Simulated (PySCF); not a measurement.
**A survey of 29Si NMR shifts**

Calculated, not measured (PySCF): σ from GIAO-PBE0/pcSseg-1, structure optimised with GFN2-xTB. One conformer, relativity neglected, no solvent model, one averaged value for each set of equivalent atoms.

Shieldings were converted by a linear fit to measured shifts: 29Si: δ = 279.94 − 0.822σ (rms 8.9 ppm, 72 shifts, 25.8 ppm with the 6 outliers that the fit left out vs TMS, solution or neat liquid). A few per cent of atoms miss by over 2 rms, more outside the fitted compound classes.

Question: Give the 29Si shifts of `C=C[SiH2][C@](C)(Cl)CC#N`, `C#C[Si@H]([SiH2]C)C1C=C1`, `CC#CCN(C)[SiH3]`, `C=C1[SiH2]C[Si@H]1C(F)(F)F`, `CS[Si@@H](OC=O)C(=O)O`, `C=C/C=P/N([SiH3])[SiH3]`.

Answer: 
```json
{"compound": "C=C[SiH2][C@](C)(Cl)CC#N", "environment": "silicon bonded to 2 C, 2 H", "δ (ppm)": "-32.0"}
{"compound": "[CH:1]#[C:2][Si@H:3]([SiH2:4][CH3:5])[CH:6]1[CH:7]=[CH:8]1", "environment": "Si3: silicon bonded to 2 C, Si, H", "δ (ppm)": "-55.9"}
{"compound": "[CH:1]#[C:2][Si@H:3]([SiH2:4][CH3:5])[CH:6]1[CH:7]=[CH:8]1", "environment": "Si4: silicon bonded to C, Si, 2 H", "δ (ppm)": "-80.1"}
{"compound": "CC#CCN(C)[SiH3]", "environment": "silicon bonded to N, 3 H", "δ (ppm)": "-45.4"}
{"compound": "[CH2:1]=[C:2]1[SiH2:3][CH2:4][Si@H:5]1[C:6]([F:7])([F:8])[F:9]", "environment": "Si5: silicon bonded to 3 C, H, in a 4-membered ring", "δ (ppm)": "-24.8"}
{"compound": "[CH2:1]=[C:2]1[SiH2:3][CH2:4][Si@H:5]1[C:6]([F:7])([F:8])[F:9]", "environment": "Si3: silicon bonded to 2 C, 2 H, in a 4-membered ring", "δ (ppm)": "-39.3"}
{"compound": "CS[Si@@H](OC=O)C(=O)O", "environment": "silicon bonded to C, O, S, H", "δ (ppm)": "-28.1"}
{"compound": "C=C/C=P/N([SiH3])[SiH3]", "environment": "silicon bonded to N, 3 H (×2)", "δ (ppm)": "-45.8"}
```

Cost: 6 timed runs behind this (PBE0/pcSseg-1 NMR shielding; inputs of 15 to 19 atoms) took 45 s to 2.1 min of wall time each (median 71 s), on one thread of various Arm Neoverse and Intel Xeon processors (where recorded). Some hosts were shared, so the times are rough.
